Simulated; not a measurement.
# Which method gave which barrier?

Saddle point of C₃H₁₁In, singlet (C₃H₉In ([CH3][In]([CH3])[CH3]) + H₂ → C₂H₇In ([CH3][InH][CH3]) + CH₄; bonds formed: In1–H6, C2–H5; bonds broken: In1–C2, H5–H6), PBE0-D4/def2-TZVP structure:

In1  (-0.422, 0.129, -0.322)
C2  (1.517, -0.200, 1.124)
C3  (0.264, -0.393, -2.276)
C4  (-2.106, 0.044, 0.989)
H5  (0.957, 1.085, 0.552)
H6  (0.457, 1.874, 0.087)
H7  (2.519, -0.049, 0.715)
H8  (1.340, -1.281, 1.147)
H9  (1.485, 0.150, 2.158)
H10  (0.379, -1.474, -2.356)
H11  (-0.437, -0.058, -3.039)
H12  (1.231, 0.081, -2.447)
H13  (-2.965, 0.550, 0.550)
H14  (-1.845, 0.534, 1.927)
H15  (-2.375, -0.993, 1.191)
(Å)

Computed with an electronic-structure code (basis: def2-TZVPP, with def2-QZVPP for the basis limit); correlated methods freeze the cores. Filled d shells of the heavier atoms are correlated. Core potentials replace the inner electrons of the atoms past krypton. The def2 sets are not built for correlating such inner shells, so the correlated values are less sure here. B3LYP uses VWN-RPA correlation. Extrapolation: Hartree–Fock as exp(−7.88 √X), correlation as X^−2.97. Four methods, as single points on the PBE0-D4 structures, gave these electronic barriers from the start structure: 0.899, 1.464, 1.608, 2.001 eV.

The methods were, in alphabetical order, B3LYP-D4, BHLYP-D4, HF, SPW92. Which gave which? (A judgement: the text doesn't fix the answer.)

Computed: SPW92 0.899; B3LYP-D4 1.464; BHLYP-D4 1.608; HF 2.001 eV. For comparison, CCSD(T) at an estimated basis limit (MP2 extrapolated from triple and quadruple zeta, plus CCSD(T) − MP2 in triple zeta) gives 1.502 eV.

T1 diagnostic: at most 0.013.

Labels in which every atom is bracketed show which atoms are joined, not bond orders.

For scale, one of the runs: CCSD(T)/def2-TZVPP, 297 basis functions, launched by `dft run in.yaml --threads 8 --pin off --events-out ev --progress --plain --max-ram 19148MiB`. Time: 3.9 min of wall clock on 8 CPU threads of an Arm Neoverse V2; the host was shared. Peak host memory: 11 GiB.
